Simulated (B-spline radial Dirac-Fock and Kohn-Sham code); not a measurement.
## Successive ionisation energies of einsteinium: Dirac-Fock against NIST

Model: relaxed Dirac-Fock hole states (ΔSCF) with Breit and QED corrections and a finite nucleus. Program: a radial finite-basis atomic code. Each value is the difference of the configuration-average energies of two neighbouring ions in their tabulated ground configurations. Electron correlation is not included. NIST's values refer to the lowest levels; many for high charge states are themselves semi-empirical or theoretical. Where a p, d or f shell is open in either ion the computed value averages over both j values and all terms, while the table refers to the lowest levels; that difference holds spin-orbit splitting (largest in heavy or highly charged ions), term energies where several electrons share open shells, and correlation, and it can reach 10 % or more.

| ion | configuration | computed (eV) | NIST (eV) | kind | NIST − computed (eV) |
| --- | --- | --- | --- | --- | --- |
| Es³¹⁺ | [Xe] 4f14 | 1092.4 | 1060 ± 50 | theoretical | -32.36 |
| Es³²⁺ | [Kr] 4d10 4f14 5s2 5p5 | 1130.4 | 1100 ± 50 | theoretical | -30.42 |
| Es³³⁺ | [Kr] 4d10 4f14 5s2 5p4 | 1168.8 | 1140 ± 60 | theoretical | -28.82 |
| Es³⁴⁺ | [Kr] 4d10 4f14 5s2 5p3 | 1207.5 | 1180 ± 60 | theoretical | -27.53 |
| Es³⁵⁺ | [Kr] 4d10 4f14 5s2 5p2 | 1246.6 | 1310 ± 70 | theoretical | +63.43 |
| Es³⁶⁺ | [Kr] 4d10 4f14 5s2 5p1 | 1285.9 | 1360 ± 70 | theoretical | +74.07 |
| Es³⁷⁺ | [Kr] 4d10 4f14 5s2 | 1481.6 | 1480 ± 70 | theoretical | -1.63 |
| Es³⁸⁺ | [Kr] 4d10 4f14 5s1 | 1526.4 | 1530 ± 80 | theoretical | +3.59 |
| Es³⁹⁺ | [Kr] 4d10 4f14 | 1833.3 | 1690 ± 80 | theoretical | -143.33 |
| Es⁴⁰⁺ | [Kr] 4d10 4f13 | 1907.0 | 1780 ± 90 | theoretical | -126.99 |

Problem. Where in this range is the largest relative jump, and why?

Solution. From Es³⁸⁺ (1526.4 eV) to Es³⁹⁺ (1833.3 eV), a factor of 1.20. The configuration goes from [Kr] 4d10 4f14 5s1 to [Kr] 4d10 4f14, so the next electron comes out of a deeper subshell.
